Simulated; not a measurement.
Species: the californium ion Cf+. Configuration: [Rn] 5f10 6d1 (not the ground configuration). Method: scalar-relativistic Kohn-Sham, BP86, spin-polarised, spherical densities, point nucleus; open shells are filled with parallel spins first (spin-orbit coupling, left out, can overturn this in heavy ions); computed with a radial shooting solver on a logarithmic mesh with Libxc functionals.

Normalised radial functions P(r) = r R(r), r in bohr:

```
   r/bohr * 6s up, o 6p up (the largest magnitude, 1.05, reaches the edge; | marks zero, & curves that meet)
 0.001571                             o  *
 0.002518                             o  *
 0.004069                             |o  *
 0.006576                             |o *
  0.01063                             | &
  0.01718                           * |   o
  0.02754                        *    |   o
   0.0445                         *   | o
  0.07191                         o   |   *
   0.1162                        o    |     *
   0.1878                     *       |    o
   0.3011                          *  |     o
   0.4866                  o          |              *
   0.7864                   *         o
    1.271  *                          |                     o
    2.054                  *          |                o
    3.319                            *|   o
    5.321                             &
      8.6                             &
```

6s up: eigenvalue -62.885 eV, 5 radial nodes at r = 0.0136, 0.0570, 0.147, 0.321, 0.688 bohr, <r> = 1.30 bohr, 90 % of the charge inside 1.85 bohr. 6p up: eigenvalue -30.607 eV, 4 radial nodes at r = 0.0546, 0.155, 0.353, 0.788 bohr, <r> = 1.66 bohr, 90 % of the charge inside 2.41 bohr.

The calculation behind this needed 0.39 s of wall time on one thread (processor not recorded).
